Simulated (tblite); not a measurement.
Species: trimethyl phosphate, C3H9O4P.
SMILES with atom numbers: `[CH3:1][O:2][P:3](=[O:4])([O:5][CH3:6])[O:7][CH3:8]` (hydrogens: H9, H10, H11 on C1; H12, H13, H14 on C6; H15, H16, H17 on C8)

Structure used (GFN2-xTB), in Å, numbered top down from 1:
```
atom  x, y, z in Å
C1     2.3191   -1.1228    0.0569
O2     1.0087   -1.0376   -0.4796
P3     0.0016    0.0039    0.1858
O4     0.0610    0.1005    1.6471
O5    -1.4054   -0.4358   -0.4216
C6    -2.1290   -1.4502    0.2562
O7     0.3163    1.3502   -0.6086
C8    -0.2000    2.5605   -0.0785
H9     2.9644   -0.3755   -0.4070
H10    2.2956   -0.9617    1.1362
H11    2.6894   -2.1232   -0.1664
H12   -1.8053   -2.4349   -0.0842
H13   -3.1821   -1.3029    0.0172
H14   -1.9717   -1.3694    1.3333
H15   -0.2014    2.5224    1.0123
H16    0.4491    3.3637   -0.4264
H17   -1.2173    2.7250   -0.4364
```

Computed with GFN2-xTB (tblite): harmonic, unscaled wavenumbers at the GFN2-xTB geometry, gas phase. This tight-binding method is rough: wavenumbers can miss measured ones by several per cent, in bad cases by 10 to 20. One conformer, not necessarily the lowest.

Problem. How many normal modes are there?

Solution. 17 atoms, non-linear: 3N − 6 = 45.

Problem. What is the point group of the computed structure, and how do the modes divide by symmetry?

Solution. C3. The characters give 15 non-degenerate and 15 twofold fundamentals, 15 of them totally symmetric.

Problem. How many distinct wavenumbers does the calculation give?

Solution. 30, with degenerate components joined.

Problem. How large is the harmonic zero-point energy?

Solution. ½Σν̃ = 28311 cm⁻¹ = 338.7 kJ/mol (45 modes); those above 1550 cm⁻¹ give 160.4 kJ/mol of it.

Problem. What thermal excitation has the softest real mode at 200 K?

Solution. θ = hcν̃/k = 81 K for 56.0 cm⁻¹, so N1/N0 = 0.67 and ⟨v⟩ = 1/(exp(θ/T) − 1) = 2, for each component of the degenerate mode taken as one oscillator.

Run time: the GFN2-xTB harmonic vibrations run behind this (17 atoms in its input) took 1.2 s of wall time on one thread of Intel Xeon Platinum 8375C, with a peak memory of 0.18 GiB. The host was shared with other jobs.
